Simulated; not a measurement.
Ds, 110 electrons, occupied as [Rn] 5f14 6d9 7s1 (a chosen configuration; the ground configuration is not known). Method: non-relativistic Kohn-Sham, XLYP, spin-polarised, spherical densities, point nucleus; open shells are filled with parallel spins first (spin-orbit coupling, left out, can overturn this in heavy ions); relativity is left out, which matters for an element this heavy; computed with a radial shooting solver on a logarithmic mesh with Libxc functionals.

Normalised radial functions P(r) = r R(r), r in bohr:

r	6d down	7s up
0.0006412	0.0000	0.0083
0.0007585	0.0000	0.0097
0.0008972	0.0000	0.0113
0.001061	0.0000	0.0131
0.001266	0.0000	0.0152
0.001497	0.0000	0.0176
0.001771	0.0000	0.0201
0.002095	0.0001	0.0229
0.002478	0.0001	0.0259
0.002932	0.0002	0.0290
0.003468	0.0003	0.0321
0.004102	0.0005	0.0350
0.004853	0.0008	0.0375
0.00574	0.0013	0.0393
0.006845	0.0021	0.0400
0.008097	0.0033	0.0389
0.009579	0.0052	0.0357
0.01133	0.0081	0.0297
0.0134	0.0125	0.0205
0.01586	0.0189	0.0080
0.01876	0.0282	-0.0076
0.02219	0.0411	-0.0251
0.02625	0.0587	-0.0425
0.03105	0.0813	-0.0567
0.03673	0.1090	-0.0638
0.0438	0.1415	-0.0592
0.05181	0.1720	-0.0404
0.06129	0.1952	-0.0081
0.0725	0.2017	0.0322
0.08576	0.1807	0.0694
0.1014	0.1239	0.0885
0.12	0.0305	0.0764
0.142	-0.0871	0.0296
0.1679	-0.2003	-0.0392
0.1986	-0.2689	-0.1007
0.2369	-0.2516	-0.1197
0.2802	-0.1336	-0.0735
0.3315	0.0593	0.0231
0.3921	0.2624	0.1236
0.4638	0.3919	0.1692
0.5487	0.3813	0.1233
0.6491	0.2148	-0.0022
0.7678	-0.0637	-0.1503
0.9083	-0.3740	-0.2496
1.074	-0.6346	-0.2500
1.271	-0.7913	-0.1435
1.516	-0.8281	0.0475
1.793	-0.7635	0.2515
2.121	-0.6401	0.4270
2.509	-0.4952	0.5427
2.968	-0.3559	0.5864
3.511	-0.2381	0.5620
4.153	-0.1478	0.4850
4.912	-0.0844	0.3779
5.811	-0.0435	0.2653
6.874	-0.0195	0.1673
8.197	-0.0072	0.0910
9.697	-0.0023	0.0435
11.47	-0.0006	0.0174
13.57	-0.0001	0.0058
16.05	0.0000	0.0015
18.99	0.0000	0.0003

6d down: eigenvalue -7.271 eV, 3 radial nodes at r = 0.126, 0.316, 0.741 bohr, <r> = 1.86 bohr, 90 % of the charge inside 2.86 bohr. 7s up: eigenvalue -3.967 eV, 6 radial nodes at r = 0.0173, 0.0635, 0.153, 0.320, 0.647, 1.46 bohr, <r> = 3.70 bohr, 90 % of the charge inside 5.54 bohr.

The run behind this took 0.36 s of wall time on one thread (processor not recorded).
